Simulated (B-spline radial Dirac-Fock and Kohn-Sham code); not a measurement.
X-ray form factors of californium in several charge states

Method: Dirac-Fock densities. Computed with a radial atomic solver.

Configurations: Cf⁶²⁺ [Ar] 3d10 4s2 4p6; Cf⁶³⁺ [Ar] 3d10 4s2 4p5; Cf⁶⁴⁺ [Ar] 3d10 4s2 4p4. The first column is f₀ of Cf⁶²⁺, the others are differences from it.

```csv
s (Å⁻¹),Cf⁶²⁺,Δ Cf⁶³⁺,Δ Cf⁶⁴⁺
0,36.000,-1.000,-2.000
0.05,35.981,-0.998,-1.997
0.1,35.922,-0.993,-1.987
0.15,35.826,-0.985,-1.970
0.2,35.692,-0.973,-1.947
0.25,35.520,-0.958,-1.917
0.3,35.313,-0.940,-1.882
0.35,35.071,-0.920,-1.840
0.4,34.795,-0.896,-1.794
0.45,34.487,-0.870,-1.742
0.5,34.149,-0.842,-1.685
0.6,33.390,-0.779,-1.561
0.7,32.533,-0.710,-1.423
0.8,31.595,-0.636,-1.277
0.9,30.594,-0.560,-1.126
1,29.547,-0.484,-0.974
1.1,28.473,-0.410,-0.825
1.2,27.386,-0.338,-0.683
1.4,25.232,-0.211,-0.428
1.6,23.178,-0.110,-0.224
```
